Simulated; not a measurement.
Cm, 96 electrons, occupied as [Rn] 5f7 6d1 7s2 (the NIST ground configuration).

Method: scalar-relativistic Kohn-Sham, LDA (Slater exchange, VWN5 correlation), spin-polarised, spherical densities, finite nucleus; open shells are filled with parallel spins first (spin-orbit coupling, left out, can overturn this in heavy ions); Fermi nuclear charge, rms radius 5.8153 fm; computed with a radial shooting solver on a logarithmic mesh with Libxc functionals.

Energy parts (eV):
total: -848569.85
kinetic: 1015041.91
electron-nucleus: -2163948.67
Hartree: 313805.88
exchange-correlation: -13468.96

Orbitals (lengths in bohr, moments of r in powers of bohr; r(max) is where P^2 peaks):
\begin{tabular}{lrrrrr}
orbital & occ. & eigenvalue (eV) & <1/r> & <r^4> & r(max) \\ \hline
1s up & 1 & -128608.3 & 132.5 & 1.561e-07 & 0.007518 \\
1s down & 1 & -128608.3 & 132.5 & 1.561e-07 & 0.007518 \\
2s up & 1 & -24452.65 & 31.27 & 0.00002091 & 0.04522 \\
2s down & 1 & -24452.59 & 31.27 & 0.00002091 & 0.04522 \\
2p up & 3 & -20020.96 & 25.51 & 0.00001986 & 0.03910 \\
2p down & 3 & -20020.90 & 25.51 & 0.00001986 & 0.03910 \\
3s up & 1 & -6261.296 & 11.48 & 0.0007358 & 0.1283 \\
3s down & 1 & -6260.488 & 11.48 & 0.0007357 & 0.1283 \\
3p up & 3 & -5043.154 & 9.875 & 0.0009055 & 0.1321 \\
3p down & 3 & -5042.314 & 9.876 & 0.0009054 & 0.1321 \\
3d up & 5 & -4050.055 & 9.117 & 0.0007028 & 0.1082 \\
3d down & 5 & -4049.370 & 9.117 & 0.0007027 & 0.1082 \\
4s up & 1 & -1636.477 & 5.028 & 0.01455 & 0.2850 \\
4s down & 1 & -1635.871 & 5.028 & 0.01455 & 0.2851 \\
4p up & 3 & -1238.975 & 4.374 & 0.02063 & 0.3067 \\
4p down & 3 & -1238.412 & 4.374 & 0.02061 & 0.3067 \\
4d up & 5 & -861.6987 & 3.950 & 0.02557 & 0.3093 \\
4d down & 5 & -861.0783 & 3.951 & 0.02552 & 0.3093 \\
4f up & 7 & -470.4273 & 3.613 & 0.02746 & 0.2660 \\
4f down & 7 & -469.5662 & 3.613 & 0.02734 & 0.2661 \\
5s up & 1 & -374.1776 & 2.303 & 0.2476 & 0.5853 \\
5s down & 1 & -371.5078 & 2.311 & 0.2454 & 0.5845 \\
5p up & 3 & -248.3725 & 1.974 & 0.4135 & 0.6527 \\
5p down & 3 & -245.0476 & 1.981 & 0.4093 & 0.6513 \\
5d up & 5 & -122.2468 & 1.650 & 0.8156 & 0.7324 \\
5d down & 5 & -118.3616 & 1.656 & 0.8103 & 0.7301 \\
5f up & 7 & -8.2258 & 1.097 & 7.458 & 0.9196 \\
5f down & 0 & -4.3853 & 1.072 & 10.92 & 0.9185 \\
6s up & 1 & -57.3752 & 0.9890 & 5.785 & 1.230 \\
6s down & 1 & -53.6414 & 0.9790 & 6.039 & 1.233 \\
6p up & 3 & -27.1073 & 0.7751 & 15.02 & 1.478 \\
6p down & 3 & -24.2048 & 0.7585 & 16.53 & 1.492 \\
6d up & 1 & -2.6119 & 0.4308 & 252.5 & 2.213 \\
6d down & 0 & -1.4320 & 0.3790 & 529.4 & 2.371 \\
7s up & 1 & -4.9556 & 0.3356 & 387.5 & 3.174 \\
7s down & 1 & -4.2081 & 0.3173 & 490.2 & 3.312 \\
7p up & 0 & -1.2805 & 0.2185 & 2314 & 4.664 \\
7p down & 0 & -1.0031 & 0.2022 & 3202 & 4.997 \\
\end{tabular}

The highest occupied level is 6d up at -2.612 eV. The configuration is held as typed, so some empty levels lie below it. The electron density at the nucleus is 9.607e+06 e/bohr^3 (large components only). The density falls to 0.001 e/bohr^3 at r = 5.19 bohr. Summed over all electrons, <r^2> = 96.39 bohr^2, which gives a Langevin (diamagnetic) susceptibility term of -76.3 x 10^-6 cm^3/mol. The spin density at the nucleus is 1.53 e/bohr^3 (1s 0.05, 2s -4.56, 3s -18.81, 4s 13.85, 5s -76.25, 6s 55.83, 7s 31.42).

Timing: the calculation behind this took 0.41 s of wall time on one thread (processor not recorded).
